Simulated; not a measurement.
Reactions of C₂H₃BF₂O, SMILES `O=CCB(F)F`.

Gas-phase electronic energies from the program, PBE0-D4/def2-TZVP geometries. CCSD(T)/CBS is the MP2 limit (def2-TZVPP, def2-QZVPP) plus CCSD(T) − MP2 in def2-TZVPP, frozen cores. This one scheme is used for every species. DFT in def2-TZVPP. For Se outer-core shells are correlated without core-valence functions, which leaves a few kJ/mol of doubt a bond. Scalar relativity is left out up to krypton. One conformer a species, not always the lowest.

| reaction | CCSD(T)/CBS(def2) (eV) |
| --- | --- |
| `O=CCB(F)F` + `COBF` → `FBB(F)F` + `COCC=O` | ? |
| `O=CCB(F)F` + `CC(=O)O` → `CC(=O)OB(F)F` + `CC=O` | -0.84 |
| `O=CCB(F)F` + CH₃OH → `COB(F)F` + `CC=O` | ? |
| `O=CCB(F)F` + `OCF` → `O=CCOCF` + `FBF` | 0.92 |
| `O=CCB(F)F` + `C[SeH]` → `C[Se]B(F)F` + `CC=O` | -0.54 |
| `O=CCB(F)F` + `O=C(Cl)C(F)(F)F` → `FB(F)Cl` + `O=CCC(=O)C(F)(F)F` | ? |
| `O=CCB(F)F` + `C=CNC` → `CNB(F)F` + `C=CCC=O` | -1.17 |
| `O=CCB(F)F` + SiH₄ → `FB(F)C[SiH3]` + `C=O` | -0.21 |
| `O=CCB(F)F` + `C=C[SiH2]O` → `C=CB(F)F` + `O=CC[SiH2]O` | -0.27 |
| `O=CCB(F)F` + H₂ → `CC=O` + `FBF` | -0.17 |

**Question.** Fill in the missing values. (Best estimate.)

**Answer.** Computed: `O=CCB(F)F` + `COBF` → `FBB(F)F` + `COCC=O`: +2.87 eV; `O=CCB(F)F` + CH₃OH → `COB(F)F` + `CC=O`: -1.31 eV; `O=CCB(F)F` + `O=C(Cl)C(F)(F)F` → `FB(F)Cl` + `O=CCC(=O)C(F)(F)F`: -0.80 eV.

Largest T1 diagnostic: 0.015, for `C=O`.

Wall-clock times of runs on species here: PBE0-D4/def2-TZVP vibrational analysis (22 runs), 0.15 s to 4 min each. They ran on 2 to 4 threads of various AMD EPYC, Arm Neoverse and Intel Xeon processors (where recorded), plus one NVIDIA H100 GPU for 2 of the runs. Some shared hosts and GPUs; development build.
